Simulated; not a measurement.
Results of a calculation; reference values are marked as such.
Spin polarisation of the 7p3 shell in neutral moscovium. Start: [Rn] 5f14 6d10 7s2 7p(up 1.5, down 1.5); electrons of 7p are moved from spin down to spin up, other shells keep equal spins. Code: a radial shooting solver on a logarithmic mesh with Libxc functionals. Model: scalar-relativistic Kohn-Sham, PBE, spin-polarised, spherical densities, finite nucleus; Fermi nuclear charge, rms radius of each element as measured or else 0.836 A^(1/3) + 0.57 fm.

moment (Bohr magnetons)  E - E(0) (eV)  e(7p up) (eV)  e(7p down) (eV)  7s down minus up (eV)
0                                0.000         -4.227           -4.227                 0.000
0.75                            -0.077         -4.418           -4.005                  0.273
1.5                             -0.309         -4.575           -3.751                  0.548
2.25                            -0.694         -4.699           -3.475                  0.825
3                               -1.232         -4.790           -3.078                  1.102

At moment 3 the spin-polarisation energy is -1.232 eV and the 7p exchange splitting 1.712 eV, that is 0.571 eV per Bohr magneton; E = -I m^2/4 would give I = 0.547 eV.

Timing: 5 timed runs behind this took 0.5 to 0.52 s of wall time each (median 0.51 s), on one thread (processor not recorded).
